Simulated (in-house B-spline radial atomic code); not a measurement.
Pa⁵⁺. Computed with a B-spline radial atomic code. Model: all-electron spherical atom, spin shells full or empty, radial basis limit, no spin-orbit coupling, Breit or QED, empty-state partial waves extrapolated as (l+1/2)^-4, RPA, G0W0 and static COHSEX of the highest shell as one setting changes (uncorrelated shells keep exact exchange).

Empty levels are discrete states of a finite basis, so the steps are uneven.

Without the two-electron picture change, core correlation of heavy ions comes too large.

Given: element Pa; charge 5; filled core Xe; hamiltonian one-electron scalar X2C; mean-field start PBE; highest l of empty states 9; nuclear rms radius 5.6995 fm; lowest nl shells left uncorrelated 13; highest mean-field shell 6p; box radius 10.43 bohr.

Shell: 4f 7 7, 5d 5 5, 6s 1 1, 6p 3 3 (electrons up and down).

```csv
highest empty level kept (hartree),RPA correlation energy (hartree),G0W0 level (eV),G0W0 minus most complete (meV),COHSEX level (eV),linearised minus solved G0W0 (meV)
12,-0.32537,-76.164,83.7,-78.663,-39.3
24,-0.33571,-76.227,20.8,-78.839,-40.3
42,-0.33836,-76.242,5.7,-78.884,-40.5
72,-0.33899,-76.246,2.1,-78.899,-40.6
120,-0.33924,-76.247,0.7,-78.906,-40.6
216,-0.33932,-76.248,0.2,-78.908,-40.6
360,?,?,?,?,?
720,-0.33935,-76.248,0,-78.909,-40.6
1440,?,?,?,?,?
3000,-0.33936,-76.248,0,-78.909,-40.6
7200,-0.33936,-76.248,0,-78.909,-40.6
24000,-0.33936,-76.248,0,-78.909,-40.6
```

(1) What follows for highest empty level kept = 360?

(2) What follows for highest empty level kept = 1440?

Answers

(1) RPA correlation energy -0.33933 hartree; G0W0 level -76.248 eV; G0W0 minus most complete 0.1 meV; COHSEX level -78.908 eV; linearised minus solved G0W0 -40.6 meV.

(2) RPA correlation energy -0.33935 hartree; G0W0 level -76.248 eV; G0W0 minus most complete 0 meV; COHSEX level -78.909 eV; linearised minus solved G0W0 -40.6 meV.

Timing: 12 timed runs behind this took 0.9 to 1.1 s of wall time each (median 1 s), on one thread of Arm Neoverse V1. The hosts were shared, so the times are rough.
